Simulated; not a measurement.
Reactions of `C[Te]C(F)(F)F`.

Isolated molecules relaxed with PBE0-D4/def2-TZVP; ΔE leaves out vibrations. CCSD(T)/CBS adds triple-zeta CCSD(T) − MP2 to the extrapolated MP2 energy (def2 sets, frozen cores). This one scheme is used for every species. DFT in def2-TZVPP. B3LYP here is the variant with VWN-RPA as its local correlation; programs differ in this. Elements past krypton have def2 core potentials. For Te outer-core shells are correlated without core-valence functions, which leaves a few kJ/mol of doubt a bond. Each species was taken in one conformer, which may not be the lowest.

| reaction | ωB97X-V (kJ/mol) | HF/CBS(def2) (kJ/mol) | B3LYP-D4 (kJ/mol) | r2SCAN-D4 (kJ/mol) |
| --- | --- | --- | --- | --- |
| `C[Te]C(F)(F)F` + `O[SiH2]F` → `C[Te][SiH](O)F` + `FC(F)F` | -103 | -117 | -104 | -107 |
| `C[Te]C(F)(F)F` + `OBO` → `C[Te]B(O)O` + `FC(F)F` | -84 | -101 | -82 | -86 |
| `C[Te]C(F)(F)F` + `N[SiH](F)Cl` → `C[Te][SiH](N)F` + `FC(F)(F)Cl` | 76 | 79 | 77 | 73 |
| `C[Te]C(F)(F)F` + `BC` → `CB[Te]C` + `FC(F)F` | -126 | -135 | -129 | -134 |

(1) Give the CCSD(T)/CBS values in the same order. (Estimate.)

Largest T1 diagnostic: 0.013, for `CB[Te]C`.

Answers

(1) The program gave: -108, -90, 77, -139 kJ/mol.

Wall-clock times of runs on species here: CCSD(T)/def2-TZVPP single point (11 runs), 4.3 s to 7.2 min each. They ran on 2 to 4 threads of various AMD EPYC and Arm Neoverse processors (where recorded), plus one NVIDIA H100 GPU for one of the runs. Some shared hosts and GPUs; development build.
